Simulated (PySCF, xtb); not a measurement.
C₃H₇ClOSi, SMILES O=CCC[SiH2]Cl. One conformer was computed; it need not be the lowest.

Harmonic wavenumbers (cm⁻¹) from GFN2-xTB (xtb) at its own minimum, in rising order: 77, 118, 149, 175, 208, 321, 450, 477, 615, 680, 714, 718, 770, 781, 811, 943, 961, 1089, 1107, 1182, 1270, 1313, 1351, 1426, 1478, 1767, 2279, 2325, 2802, 2928, 2969, 2983, 3004.

What does PBE-D3(BJ)/def2-SVP (PySCF 2.14.0) give at its own minimum? (An estimate is asked for; the answer gives what the named calculation found.)

66, 108, 159, 168, 223, 317, 467, 518, 610, 645, 736, 773, 788, 845, 868, 897, 967, 1016, 1121, 1149, 1227, 1301, 1347, 1357, 1385, 1764, 2178, 2211, 2849, 2940, 2989, 3000, 3059. Paired by order, the mean absolute difference is 34 cm⁻¹ and the zero-point energies are 57.5 and 57.3 kcal/mol.
